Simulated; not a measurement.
Tuning the range parameter of LC-ωPBE so that −HOMO meets the ionisation energy; basis def2-SVP. System: [3.6]paracyclophane, `c1cc2ccc1CCCCCCc1ccc(cc1)CCC2`. The state is a singlet with charge 0. Geometry: PBE-D4/def2-SVP. The ionised state is a doublet.

Geometry of the singlet:

Cartesian coordinates in Å:
```
C -1.6084 -1.6872 1.1966
C -2.5398 -1.0452 0.3719
C -2.4538 -1.1381 -1.0309
C -1.4081 -1.9072 -1.5752
C -0.4748 -2.5490 -0.7503
C -0.5557 -2.4490 0.6525
C 0.4957 -3.0766 1.5393
C 1.8408 -2.3249 1.4909
C 1.7258 -0.8384 1.8342
C 3.0760 -0.1158 1.8741
C 2.9803 1.4093 2.0490
C 2.8076 2.2074 0.7399
C 1.5217 1.9914 -0.0306
C 0.3059 2.5517 0.4164
C -0.8695 2.4283 -0.3341
C -0.8842 1.7361 -1.5638
C 0.3172 1.1378 -1.9852
C 1.4969 1.2640 -1.2357
C -2.1214 1.7374 -2.4414
C -3.4025 1.1087 -1.8608
C -3.4586 -0.4291 -1.9109
H -1.6944 -1.5941 2.2915
H -3.3546 -0.4597 0.8285
H -1.3218 -1.9998 -2.6703
H 0.3363 -3.1411 -1.2053
H 0.6591 -4.1355 1.2436
H 0.1254 -3.0956 2.5868
H 2.2798 -2.4263 0.4726
H 2.5582 -2.8223 2.1816
H 1.0555 -0.3465 1.0994
H 1.2239 -0.7216 2.8223
H 3.6439 -0.3403 0.9417
H 3.6871 -0.5446 2.6990
H 2.1483 1.6521 2.7477
H 3.9036 1.7827 2.5416
H 2.8907 3.2894 0.9829
H 3.6667 1.9774 0.0733
H 0.2901 3.1262 1.3573
H -1.7917 2.9129 0.0268
H 0.3352 0.5778 -2.9341
H 2.4272 0.8043 -1.6073
H -2.3489 2.7973 -2.6917
H -1.8821 1.2475 -3.4099
H -4.2725 1.5008 -2.4301
H -3.5484 1.4552 -0.8139
H -4.4832 -0.7469 -1.6170
H -3.3244 -0.7606 -2.9631
```

Single mean-field runs in def2-SVP are fitted with def2-universal-jkfit.

| ω (1/bohr) | HOMO (eV) | LUMO (eV) | vertical IE (eV) | HOMO + IE (eV) |
| --- | --- | --- | --- | --- |
| 0.1 | -6.74 | 0.30 | 7.41 | 0.67 |
| 0.15 | -7.29 | 0.80 | 7.58 | 0.29 |
| 0.2 | -7.72 | 1.18 | 7.76 | 0.05 |
| 0.3 | -8.32 | 1.63 | 8.06 | -0.26 |

Q: Where does the tuning condition hold?

A: Near ω = 0.21 bohr⁻¹, by linear interpolation.

Time and hardware: 8 timed runs behind this (inputs of 47 atoms) needed 7 to 12 s of wall time each (median 9.3 s), on one NVIDIA H100 GPU, with 2 threads of AMD EPYC 7R13. Launch command: `dft run in.yaml --threads 2 --pin off --events-out ev --progress --plain --max-ram 32768MiB --backend cuda --devices 0, --max-vram 18GiB`. The hosts and some GPUs were shared, and the program was a development build.
